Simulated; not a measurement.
Fractional charge and spin in the 6p shell of fermium: the spin-up occupation runs from 2 to 3 and the spin-down occupation from 2 to 3; the fullest corner is Fm3+, [Hg] 5f(up 5.5, down 5.5) 6p(up 3, down 3). Method: scalar-relativistic Kohn-Sham, BLYP, spin-polarised, spherical densities, finite nucleus; Fermi nuclear charge, rms radius of each element as measured or else 0.836 A^(1/3) + 0.57 fm; computed with a radial shooting solver on a logarithmic mesh with Libxc functionals. Energy (eV) minus the two flat planes that join the four corners (they meet along the diagonal where the two added fractions sum to one electron); zero is where a piecewise linear energy would lie.

down \ up,2,2.25,2.5,2.75,3
2,0.000,-1.281,-1.704,-1.275,0.000
2.25,-1.281,-1.654,-1.178,0.142,-1.228
2.5,-1.704,-1.178,0.189,-1.136,-1.633
2.75,-1.275,0.142,-1.136,-1.588,-1.221
3,0.000,-1.228,-1.633,-1.221,0.000

Corners above the fullest one (they belong to Fm4+ and the next ion): (up 3, down 2) 59.334 eV, (up 2, down 3) 59.334 eV, (up 2, down 2) 132.77 eV. With half an added electron in each spin the energy lies 0.189 eV from the planes, and with half an added electron in spin up alone -1.704 eV. The planes are only a guide here: the flat-plane condition holds for ground states with one frontier orbital, while this shell lies below other occupied shells, so the corners above the fullest one are inner-hole states and not the ground states of those ions.

Run times: 15 timed runs behind this took 0.48 to 0.61 s of wall time each (median 0.51 s), on one thread (processor not recorded).
